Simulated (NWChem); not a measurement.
```csv
,SMILES,formula,geometry optimised at
A,[InH2][OH],InH3O,PBE0/def2-SVP
B,C[O][Cd][OH],CH4CdO2,PBE0/def2-SVP
C,BC=C,C2H5B,PBE0/def2-SVP
D,[OH][InH][Cl],InH2OCl,PBE0/def2-SVP
```

Rank by vertical ionisation energy (ΔSCF), lowest first, as NWChem gives it at CAM-B3LYP/def2-SVP; def2 core potentials past Kr. Flexible species stand in one conformer each, which need not be the lowest.

B (9.32 eV), A (10.54 eV), D (10.84 eV), C (11.76 eV)
